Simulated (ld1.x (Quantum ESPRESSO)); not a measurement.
P (Z = 15): ultrasoft pseudisation with LDA (PZ), non-relativistic reference atom.

```
Element                 : P
Generator               : ld1.x (Quantum ESPRESSO) 7.5
Type                    : ultrasoft
Functional              : LDA (PZ)
Relativity              : non-relativistic
Frozen core             : [Ne]
Valence charge          : 5
Reference configuration : 3s2 3p2.5 (charge +0.5)
Partial waves           : 3s (bound): rcut 1.55, rcutus 1.85 bohr; 3s channel at -0.6 Ry: rcut 1.55, rcutus 1.85 bohr; 3p (bound): rcut 1.55, rcutus 1.65 bohr; 3p channel at -0.35 Ry: rcut 1.55, rcutus 1.65 bohr; 3d channel at 0.45 Ry: rcut 1.00, rcutus 1.35 bohr
Local potential         : all-electron potential smoothed inside 1.40 bohr (lloc = -2)
Core correction         : a·sin(br)/r model core inside 1.10 bohr
Augmentation charge     : PSQ, radius 0.70 bohr
```

(1) Is a potential produced?

## Answers

(1) No. ld1.x (Quantum ESPRESSO) 7.5 stopped with "chargeps: negative rho": the spherical valence density built from the smooth waves and the augmentation charge turned negative at some radius.

Time and hardware: the calculation behind this lasted 0.08 s of wall time on one thread (processor not recorded).
